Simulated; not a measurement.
Reactions of C2H8OSSi, SMILES `CO[SiH](C)S`.

Isolated molecules relaxed with PBE0-D4/def2-TZVP; ΔE leaves out vibrations. CCSD(T)/CBS adds triple-zeta CCSD(T) − MP2 to the extrapolated MP2 energy (def2 sets, frozen cores). This one scheme is used for every species. DFT in def2-TZVPP. Open shells (•) are unrestricted, without spin–orbit coupling. For Br, Se outer-core shells are correlated without core-valence functions, which leaves a few kJ/mol of doubt a bond. Scalar relativity is left out up to krypton. Each species was taken in one conformer, which may not be the lowest.

| reaction | PBE-D4 (kJ/mol) | r2SCAN-D4 (kJ/mol) | CCSD(T)/CBS(def2) (kJ/mol) |
| --- | --- | --- | --- |
| `CO[SiH](C)S` → `[CH2]` (triplet) + `CO[SiH2]S` | 501 | 474 | 494 |
| `CO[SiH](C)S` → `OCC[SiH2]S` | 132 | 143 | 139 |
| `CO[SiH](C)S` + `CO[SiH2]N` → `C[SiH](N)S` + `CO[SiH2]OC` | 6 | 5 | 4 |
| `CO[SiH](C)S` → `[CH3]`• + `CO[SiH]S`• | 388 | 375 | 409 |
| `CO[SiH](C)S` → CH₃SH + `CO[SiH]` | 305 | 331 | 314 |
| `CO[SiH](C)S` + CH₄ → `CO[SiH](C)C` + H₂S | 77 | 77 | 74 |
| `CO[SiH](C)S` + H₂Se → `CO[SiH](C)[SeH]` + H₂S | -2 | -1 | -5 |
| `CO[SiH](C)S` + `[SiH3][O][AlH][Br]` → `CO[SiH]([SiH3])S` + `C[O][AlH][Br]` | 183 | 209 | 217 |

Largest T1 diagnostic: 0.015, for `CO[SiH]`.

Wall times of runs on species here: PBE0-D4/def2-TZVP vibrational analysis (14 runs), 1.7 s to 10 min each. They ran on 2 to 4 threads of various AMD EPYC, Arm Neoverse and Intel Xeon processors (where recorded), plus one NVIDIA H100 GPU for one of the runs. Some shared hosts and GPUs; development build.
